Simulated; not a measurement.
**Nudged elastic band run: C2H7AlBrF**

The input (input.yaml):

```yaml
crystal:
  periodic: [false, false, false]
  atoms:
    - { symbol: Al, position_ang: [0.008765, 0.07566, -0.070741] }
    - { symbol: F, position_ang: [0.006162, -0.100742, 1.637738] }
    - { symbol: C, position_ang: [1.750526, -0.101314, -0.917039] }
    - { symbol: H, position_ang: [1.965605, -1.157868, -1.153163] }
    - { symbol: H, position_ang: [1.803916, 0.456509, -1.866208] }
    - { symbol: H, position_ang: [2.561778, 0.259073, -0.265164] }
    - { symbol: C, position_ang: [-1.743357, -0.018889, -0.909108] }
    - { symbol: H, position_ang: [-2.041304, -1.071214, -1.065602] }
    - { symbol: H, position_ang: [-2.522711, 0.44957, -0.286519] }
    - { symbol: H, position_ang: [-1.755829, 0.469613, -1.897133] }
    - { symbol: Br, position_ang: [0.086181, 2.792871, 0.861328] }
    - { symbol: H, position_ang: [0.057966, 1.70343, 1.819008] }
basis:
  gaussian: { orbitals: def2-SVP }
hamiltonian:
  xc: pbe0
  dispersion: d4
neb:
  order_check: false
  images: 7
  f_tol: 0.2
  max_iterations: 60
  final_atoms:
    - { symbol: Al, position_ang: [0.02128906, 0.56972948, -0.27337915] }
    - { symbol: F, position_ang: [0.01262876, 0.09637014, 1.70686673] }
    - { symbol: C, position_ang: [1.75104041, -0.04688131, -0.91221615] }
    - { symbol: H, position_ang: [1.79166692, -1.14602791, -0.99258602] }
    - { symbol: H, position_ang: [1.95729673, 0.35729395, -1.91780149] }
    - { symbol: H, position_ang: [2.57563937, 0.27715705, -0.25787171] }
    - { symbol: C, position_ang: [-1.7403409, 0.04065317, -0.90368238] }
    - { symbol: H, position_ang: [-1.84866761, -1.05678034, -0.94021944] }
    - { symbol: H, position_ang: [-2.54725958, 0.44113937, -0.26932147] }
    - { symbol: H, position_ang: [-1.91467977, 0.4151148, -1.92705317] }
    - { symbol: Br, position_ang: [0.08076515, 2.76845483, 0.64573203] }
    - { symbol: H, position_ang: [0.03831947, 1.04047575, 1.92892923] }
  initial_path:
    images:
      - { positions_ang: [[0.008765, 0.07566, -0.070741], [0.006162, -0.100742, 1.637738], [1.750526, -0.101314, -0.917039], [1.965605, -1.157868, -1.153163], [1.803916, 0.456509, -1.866208], [2.561778, 0.259073, -0.265164], [-1.743357, -0.018889, -0.909108], [-2.041304, -1.071214, -1.065602], [-2.522711, 0.44957, -0.286519], [-1.755829, 0.469613, -1.897133], [0.086181, 2.792871, 0.861328], [0.057966, 1.70343, 1.819008]] }
      - { positions_ang: [[0.00643869, 0.0579933, -0.05193785], [0.00515855, -0.0669981, 1.73936857], [1.73893241, -0.07962597, -0.93342848], [1.98175647, -1.13443575, -1.14942189], [1.74493044, 0.46233394, -1.89140738], [2.54039145, 0.3266823, -0.29876112], [-1.73447482, -0.01508895, -0.92639495], [-2.09864572, -1.03566501, -0.9829579], [-2.46924206, 0.55773231, -0.38607213], [-1.6937231, 0.35991853, -1.9402067], [0.0971917, 2.74102252, 0.85147013], [0.05898401, 1.58282987, 1.85714671]] }
      - { positions_ang: [[0.00411238, 0.0403266, -0.0331347], [0.0041551, -0.0332542, 1.84099913], [1.72733881, -0.05793793, -0.94981795], [1.99790793, -1.11100349, -1.14568079], [1.68594489, 0.46815888, -1.91660675], [2.51900489, 0.39429161, -0.33235823], [-1.72559265, -0.0112889, -0.9436819], [-2.15598745, -1.00011602, -0.90031381], [-2.41577312, 0.66589462, -0.48562527], [-1.6316172, 0.25022406, -1.98328041], [0.1082024, 2.68917403, 0.84161226], [0.06000201, 1.46222975, 1.89528542]] }
      - { positions_ang: [[0.00178607, 0.0226599, -0.01433155], [0.00315164, 0.0004897, 1.9426297], [1.71574522, -0.0362499, -0.96620743], [2.0140594, -1.08757124, -1.14193968], [1.62695933, 0.47398382, -1.94180613], [2.49761834, 0.46190091, -0.36595535], [-1.71671047, -0.00748885, -0.96096885], [-2.21332917, -0.96456703, -0.81766971], [-2.36230418, 0.77405693, -0.5851784], [-1.5695113, 0.14052959, -2.02635411], [0.1192131, 2.63732555, 0.83175439], [0.06102002, 1.34162962, 1.93342412]] }
      - { positions_ang: [[-0.00054024, 0.0049932, 0.00447161], [0.00214819, 0.0342336, 2.04426026], [1.70415162, -0.01456187, -0.9825969], [2.03021087, -1.06413898, -1.13819858], [1.56797377, 0.47980876, -1.9670055], [2.47623178, 0.52951021, -0.39955247], [-1.70782829, -0.0036888, -0.9782558], [-2.2706709, -0.92901804, -0.73502561], [-2.30883524, 0.88221924, -0.68473153], [-1.5074054, 0.03083512, -2.06942782], [0.13022381, 2.58547706, 0.82189651], [0.06203803, 1.2210295, 1.97156283]] }
      - { positions_ang: [[0.00491708, 0.14617727, -0.06499108], [0.00476833, 0.04976774, 1.95991188], [1.71587382, -0.02264173, -0.96500172], [1.97057488, -1.08461121, -1.10179544], [1.66530451, 0.44918006, -1.9547045], [2.50108368, 0.46642192, -0.36413228], [-1.71595644, 0.0073967, -0.95961244], [-2.16517008, -0.96095861, -0.78632407], [-2.36844133, 0.77194927, -0.58087902], [-1.60922399, 0.12690504, -2.03383416], [0.11785914, 2.63122151, 0.77785539], [0.05610839, 1.17589106, 1.96090443]] }
      - { positions_ang: [[0.01037441, 0.28736134, -0.13445377], [0.00738847, 0.06530187, 1.87556349], [1.72759602, -0.03072159, -0.94740653], [1.91093889, -1.10508344, -1.0653923], [1.76263525, 0.41855136, -1.94240349], [2.52593558, 0.40333363, -0.32871209], [-1.72408459, 0.01848219, -0.94096909], [-2.05966926, -0.99289919, -0.83762253], [-2.42804741, 0.6616793, -0.4770265], [-1.71104258, 0.22297496, -1.99824049], [0.10549448, 2.67696595, 0.73381427], [0.05017875, 1.13075262, 1.95024603]] }
      - { positions_ang: [[0.01583173, 0.42854541, -0.20391646], [0.01000861, 0.08083601, 1.79121511], [1.73931821, -0.03880145, -0.92981134], [1.8513029, -1.12555568, -1.02898916], [1.85996599, 0.38792266, -1.93010249], [2.55078748, 0.34024534, -0.2932919], [-1.73221275, 0.02956768, -0.92232574], [-1.95416843, -1.02483976, -0.88892099], [-2.4876535, 0.55140934, -0.37317399], [-1.81286118, 0.31904488, -1.96264683], [0.09312981, 2.72271039, 0.68977315], [0.04424911, 1.08561419, 1.93958763]] }
      - { positions_ang: [[0.02128906, 0.56972948, -0.27337915], [0.01262876, 0.09637014, 1.70686673], [1.75104041, -0.04688131, -0.91221615], [1.79166692, -1.14602791, -0.99258602], [1.95729673, 0.35729395, -1.91780149], [2.57563937, 0.27715705, -0.25787171], [-1.7403409, 0.04065317, -0.90368238], [-1.84866761, -1.05678034, -0.94021944], [-2.54725958, 0.44113937, -0.26932147], [-1.91467977, 0.4151148, -1.92705317], [0.08076515, 2.76845483, 0.64573203], [0.03831947, 1.04047575, 1.92892923]] }
```

Run as:

```bash
$ dft run input.yaml --threads 4 --pin off --max-ram 5120MiB --backend cpu --events-out ev --progress --plain --runs-dir out
```

Output, in part (warnings, iteration lines, the closing report on the highest movable image, with atoms numbered from 0):

```
NEB end point (image 0): max|allowed force component| = 2.882e-2 eV/Å (the criterion of neb.relax_end_points is 4.000e-2)
NEB end point (image 8): max|allowed force component| = 1.625e-2 eV/Å (the criterion of neb.relax_end_points is 4.000e-2)
NEB iter   1: max|band force component| = 2.025e0 eV/Å  barrier→ = 0.6514 eV  barrier← = 0.8278 eV  Δτ_max = 0.2000 Å  (232 SCF iters)
NEB iter   2: max|band force component| = 9.181e-1 eV/Å  barrier→ = 0.1574 eV  barrier← = 0.3338 eV  Δτ_max = 0.1971 Å  (190 SCF iters)
NEB iter   3: max|band force component| = 7.745e-1 eV/Å  barrier→ = 0.0583 eV  barrier← = 0.2347 eV  Δτ_max = 0.1977 Å  (183 SCF iters)
NEB iter   4: max|band force component| = 3.045e-1 eV/Å  barrier→ = 0.0395 eV  barrier← = 0.2159 eV  CI = image 3  Δτ_max = 0.1921 Å  (183 SCF iters)
NEB iter   5: max|band force component| = 1.331e0 eV/Å  barrier→ = 0.0418 eV  barrier← = 0.2181 eV  CI = image 3  Δτ_max = 0.1006 Å  (186 SCF iters)
NEB iter   6: max|band force component| = 3.447e-1 eV/Å  barrier→ = 0.0415 eV  barrier← = 0.2179 eV  CI = image 3  Δτ_max = 0.0744 Å  (187 SCF iters)
NEB iter   7: max|band force component| = 5.461e-1 eV/Å  barrier→ = 0.0410 eV  barrier← = 0.2174 eV  CI = image 3  Δτ_max = 0.0367 Å  (179 SCF iters)
NEB iter   8: max|band force component| = 6.203e-2 eV/Å  barrier→ = 0.0407 eV  barrier← = 0.2171 eV  CI = image 3  Δτ_max = 0.0000 Å  (360 SCF iters)
Total energy: -81520.55060596 eV, -2995.8249781552 hartree
Atom 0 at     0.013175     0.263219    -0.134469 Å, force     0.003715     0.008154     0.007101 eV/Å
Atom 1 at     0.005048     0.049458     1.651867 Å, force     0.000008     0.001706    -0.006807 eV/Å
Atom 2 at     1.763467    -0.064382    -0.908797 Å, force    -0.005826    -0.019132     0.007557 eV/Å
Atom 3 at     1.925774    -1.142588    -1.079880 Å, force     0.001889     0.006548     0.000315 eV/Å
Atom 4 at     1.873771     0.436528    -1.884384 Å, force     0.000156     0.005693    -0.002115 eV/Å
Atom 5 at     2.573378     0.292738    -0.253596 Å, force     0.003089     0.002513    -0.003264 eV/Å
Atom 6 at    -1.750756     0.005325    -0.903966 Å, force     0.011173    -0.021971     0.010110 eV/Å
Atom 7 at    -2.017965    -1.065559    -0.914862 Å, force    -0.003146     0.004046    -0.003565 eV/Å
Atom 8 at    -2.526874     0.532272    -0.327553 Å, force    -0.010384     0.003872     0.000599 eV/Å
Atom 9 at    -1.801656     0.361484    -1.945378 Å, force    -0.000047     0.011830    -0.004965 eV/Å
Atom 10 at     0.079059     2.709719     0.871517 Å, force    -0.000917     0.020112    -0.018315 eV/Å
Atom 11 at     0.041278     1.378483     1.716898 Å, force     0.000290    -0.023368     0.013349 eV/Å
Dipole moment:    -0.002171    -0.074159    -0.141018 e Å
```

The forces met the threshold. The threshold of 0.2 eV/Å is loose, so the images may lie well off the minimum-energy path. Another band between the same ends (7 images) ends at a top of the same energy, where a vibrational analysis finds 1 clearly imaginary mode. The orbitals stay closed-shell, which can raise the energy where a bond breaks towards radicals; this wasn't checked here.

Final band (atoms are numbered from 1 in the order of the input):

```csv
image,path coordinate (Å),energy (eV),Br11–H12 (Å),F2–H12 (Å)
0,0.00,0.000,1.45,1.81
1,0.20,0.002,1.46,1.75
2,0.40,0.018,1.49,1.56
3,0.60,0.041,1.58,1.33
4,0.80,-0.028,1.75,1.12
5,1.00,-0.133,1.93,1.01
6,1.20,-0.165,2.04,0.99
7,1.39,-0.175,2.13,0.97
8,1.58,-0.176,2.15,0.97
```

Run time: 2.5 min on 4 threads of Arm Neoverse V1, on a shared host, peak memory 0.35 GiB.
